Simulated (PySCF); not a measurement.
How methods differ on the excitation energy of Rn⁺

Rn⁺ [Xe] 4f14 5d10 6s2 6p5 (2P) → Rn⁺ [Xe] 4f14 5d10 6s2 6p4 6d1 (high-spin determinant), as a difference of total energies. Calculation: PySCF 2.14, in aug-cc-pVTZ-PP with one added diffuse shell each of d, f type with ECP60MDF (6s5p5d3f, 67 functions); scalar relativity through the core potential. Correlated levels: valence: 5s2 5p6 5d10 frozen. The calculations carry no spin-orbit coupling.

```
           method  excitation energy (cm⁻¹)
              UHF                     87140
              LDA                     91910
              PBE                     89089
             PBE0                     90144
           r2SCAN                     90522
             MN15                     91222
            M06-L                     91023
        CAM-B3LYP                     92610
          wB97X-V                     93900
    MP2 (valence)                     90646
SCS-MP2 (valence)                     91436
```

Spin-orbit coupling is strong in these open shells (close to jj coupling). The scalar numbers leave it out and a first-order estimate fails, so it can dominate the gap to the real levels.

The promoted electron is Rydberg-like, and one or two diffuse shells describe it only roughly, which tends to raise the upper state.

One determinant can mix LS terms or lose the atom's symmetry, so its energy needn't be that of a pure term.
